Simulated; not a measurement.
Computed order of ionisation of antimony. At each step one electron was removed from each of the four highest sub-shells of the ion before, moves of one valence electron (up to charge 6) and the configuration listed by NIST were tried, and the lowest configuration was kept. Method: scalar-relativistic Kohn-Sham, PBE, spin-polarised, spherical densities, finite nucleus; Fermi nuclear charge, rms radius of each element as measured or else 0.836 A^(1/3) + 0.57 fm; computed with a radial shooting solver on a logarithmic mesh with Libxc functionals. Open shells are filled with parallel spins first.

| species | lowest configuration found | NIST configuration | margin to the next tried (eV) | IE (eV) | NIST IE (eV) | kind |
|---|---|---|---|---|---|---|
| Sb | [Kr] 4d10 5s2 5p3 | same | 8.100 | 8.968 | 8.608 | exp. |
| Sb+ | [Kr] 4d10 5s2 5p2 | same | 6.493 | 16.518 | 16.63 | exp. |
| Sb2+ | [Kr] 4d10 5s2 5p1 | same | 7.630 | 24.651 | 25.324 | exp. |
| Sb3+ | [Kr] 4d10 5s2 | same | 9.060 | 43.993 | 43.80 | exp. |
| Sb4+ | [Kr] 4d10 5s1 | same | 10.910 | 55.722 | 55.0 | semi-emp. |
| Sb5+ | [Kr] 4d10 | same | 29.459 | 99.563 | 99.51 | exp. |
| Sb6+ | [Kr] 4d9 | same | 34.712 | 119.97 | 117 | theory |
| Sb7+ | [Kr] 4d8 | same | 70.932 | 141.19 | 139 | theory |
| Sb8+ | [Kr] 4d7 | same | 71.911 | 163.14 | 162 | theory |
| Sb9+ | [Kr] 4d6 | same | 72.869 | 185.73 | 185 | theory |
| Sb10+ | [Kr] 4d5 | same | 73.798 | 215.82 | 214 | theory |
| Sb11+ | [Kr] 4d4 | same | 67.729 | 240.55 | 238 | theory |
| Sb12+ | [Kr] 4d3 | same | 69.649 | 265.91 | 265 | theory |
| Sb13+ | [Kr] 4d2 | same | 71.674 | 291.83 | 292 | theory |

Reference values: NIST Atomic Spectra Database (exp. = measured, semi-emp. = semi-empirical, theory = theoretical value adopted there). Open shells are spherical and high-spin; term and fine-structure splittings are not resolved. Spin-orbit splitting is averaged out at the scalar-relativistic level.

Timing: 15 timed runs behind this took 0.2 to 4.4 s of wall time each (median 0.23 s), on one thread (processor not recorded).
